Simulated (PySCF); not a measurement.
C₄H₇ClN₂Si.
SMILES with atom numbers: `[H]/[N:8]=[CH:7]\[CH2:6][Si@@H:4]([CH2:3][C:2]#[N:1])[Cl:5]` (hydrogens: H9, H10 on C3; H11 on Si4; H12, H13 on C6; H14 on C7; H15 on N8)

Geometry (GFN2-xTB, Å), atoms numbered from 1 in this order:
```xyz
15
C4H7ClN2Si angstrom
N      2.5021    1.5091    0.4131
C      2.0053    0.4887    0.5564
C      1.3497   -0.7739    0.6986
Si     0.1903   -1.1011   -0.7996
Cl    -0.8744   -2.7657   -0.3852
C     -0.9624    0.4162   -0.9740
C     -1.6599    0.6921    0.3220
N     -1.3215    1.4938    1.2223
H      2.1065   -1.5547    0.7886
H      0.7705   -0.7553    1.6255
H      0.9771   -1.2957   -2.0157
H     -0.3596    1.2808   -1.2579
H     -1.6972    0.2364   -1.7580
H     -2.5513    0.1002    0.5134
H     -0.4796    2.0371    1.0285
```

Computed at PBE0/pcSseg-1 (PySCF, non-relativistic), with Q(14N) = 0.02044 b, Q(35Cl) = −0.0817 b: N1, 14N (I = 1): χzz = -4.553 MHz, η = 0.068; Cl5, 35Cl (I = 3/2): χzz = -40.70 MHz, η = 0.022; N8, 14N (I = 1): χzz = -5.000 MHz, η = 0.404.

Problem. Find the zero-field quadrupole resonance frequencies of 14N at N1.

Solution. From ν± = (3/4)|χ|(1 ± η/3) and ν0 = |χ|η/2: ν+ 3.492 MHz, ν− 3.338 MHz, ν0 0.154 MHz (nitrile nitrogen).

Problem. Where would the pure quadrupole (NQR) lines of 35Cl at Cl5 fall for the rigid, isolated species?

Solution. From ν = (|χ|/2)√(1 + η²/3): ν = 20.35 MHz (silicon-bound chlorine). For 37Cl the ratio of quadrupole moments, 0.7881, gives 16.04 MHz.

Problem. Where would the pure quadrupole (NQR) lines of 14N at N8 fall for the rigid, isolated species?

Solution. From ν± = (3/4)|χ|(1 ± η/3) and ν0 = |χ|η/2: ν+ 4.256 MHz, ν− 3.245 MHz, ν0 1.011 MHz (imine nitrogen).

Problem. Apply the simplest Townes–Dailey estimate (no s hybridisation, no π bonding), ionic character = 1 − χzz/χ0, where χ0 is the coupling for one missing p electron along the bond: −109.74 MHz for 35Cl.

Solution. Cl5 on Si4: 1 − (-40.70)/(-109.74) = 0.63. In this model a purely covalent bond gives χ0 and a free halide ion gives zero; s hybridisation or π bonding, where present, is counted here as ionic character.

In a crystal, neighbours and librations shift these lines. GFN2-xTB bond lengths can be off by several hundredths of an ångström, more for odd bonds, and the gradients follow them. The small basis limits the accuracy of the gradients.

One conformer stands for the species.

The PBE0/pcSseg-1 NMR shielding run behind this (15 atoms in its input) took 33 s of wall time on one thread of Arm Neoverse V1, with a peak memory of 0.84 GiB. The host was shared, so the time is rough.
